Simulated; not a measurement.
Results of a calculation; reference values are marked as such.
Species: the lawrencium ion Lr89+. Configuration: [He] 2s2 2p5 3s2 3p3 (not the ground configuration). Code: a radial shooting solver on a logarithmic mesh with Libxc functionals. Model: Dirac Kohn-Sham, PBE, spin-unpolarised, spherical densities, finite nucleus; open shells fill j = l - 1/2 first; Fermi nuclear charge, rms radius 5.95 fm (estimated from 0.836 A^(1/3) + 0.57 fm).

Normalised radial functions P(r) = r R(r) (large component), r in bohr:

```
   r/bohr * 3s1/2, o 3p1/2 (the largest magnitude, 3.3, reaches the edge; | marks zero, & curves that meet)
 0.001585                             |  o     *
 0.001967                             |  o     *
 0.002422                             |   o     *
 0.003006                             |   o      *
 0.003731                             |    o     *
 0.004593                             |     o    *
 0.005701                             |       o *
 0.007075                             |        &
 0.008711                             |     *    o
  0.01081                             |  *         o
  0.01342                            *|              o
  0.01665                       *     |               o
   0.0205                  *          |                o
  0.02545              *              |               o
  0.03158             *               |           o
  0.03889               *             |     o
  0.04826                      *    o |
   0.0599                 o           |   *
  0.07375        o                    |              *
  0.09153   o                         |                       *
   0.1136   o                         |                          *
    0.141         o                   |                      *
   0.1736                o            |              *
   0.2154                       o     |      *
   0.2674                           o | *
   0.3292                             o*
   0.4086                             &
```

3s1/2: eigenvalue -15666.3 eV, 2 radial nodes at r = 0.0126, 0.0559 bohr, <r> = 0.116 bohr, 90 % of the charge inside 0.170 bohr. 3p1/2: eigenvalue -15393.2 eV, 1 radial node at r = 0.0458 bohr, <r> = 0.107 bohr, 90 % of the charge inside 0.162 bohr.

Cost: the run behind this took 0.06 s of wall time on one thread (processor not recorded).
